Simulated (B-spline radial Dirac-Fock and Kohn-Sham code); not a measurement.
Model: Dirac-Fock ΔSCF + Breit + QED. Program: a radial B-spline solver. Free atoms and ions in their tabulated ground configurations, energies from the vacuum level.

Question: Order these levels by binding energy, lowest first.
A. Bh⁺ 3p1/2
B. Ho⁶⁺ 2p3/2
C. Cf 3d3/2
D. I⁵⁺ 2p1/2
E. Mn³⁺ 1s
F. Cf⁴⁺ 3s

Answer: C (4490.3 eV), D (4924.9 eV), E (6591.8 eV), F (6824.8 eV), B (8170.9 eV), A (8540.7 eV).

Question: Order these levels by binding energy, lowest first.
A. Am⁷⁺ 5d5/2
B. Dy⁴⁺ 4d5/2
C. Ta⁷⁺ 4f
D. La⁴⁺ 4d5/2
E. Np²⁺ 5p3/2
F. Cu⁴⁺ 3s

Answer: C (140.1 eV), D (151.8 eV), F (207.1 eV), A (217.5 eV), B (221.5 eV), E (231.5 eV).

Values without a named source are computed, but for edge energies of neutral atoms, which are taken from tables.
